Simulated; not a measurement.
Question: The table gives one normalised radial function P(r) = r R(r) of At+ in [Hg] 6p4 (r in bohr). Calculated with a radial shooting solver on a logarithmic mesh with Libxc functionals: scalar-relativistic Kohn-Sham, BLYP, spin-polarised, spherical densities, finite nucleus; open shells are filled with parallel spins first (spin-orbit coupling, left out, can overturn this in heavy ions); Fermi nuclear charge, rms radius 5.5391 fm.

r	P
0.001082	0.0451
0.001694	0.0602
0.002673	0.0774
0.004217	0.0927
0.006654	0.0973
0.01041	0.0767
0.01643	0.0138
0.02592	-0.0855
0.0409	-0.1493
0.06453	-0.0489
0.101	0.1733
0.1594	0.1174
0.2514	-0.2643
0.3967	-0.0481
0.6209	0.4469
0.9796	-0.1089
1.546	-0.8281
2.439	-0.6039
3.817	-0.1513
6.022	-0.0100

Which n and l does it have? It may be an empty orbital.

Answer: n = 6, l = 0: the number of nodes gives n - l - 1 = 5, the rise at small r (about r^(l+1), flatter next to the nucleus through relativity) gives l, and the extent must fit the shell. The curve is that of 6s up; the table hardly tells the two spins apart. 6s up: eigenvalue -28.132 eV, 5 radial nodes at r = 0.0176, 0.0714, 0.184, 0.411, 0.930 bohr, <r> = 1.92 bohr, 90 % of the charge inside 2.77 bohr.

The calculation behind this took 0.27 s of wall time on one thread (processor not recorded).
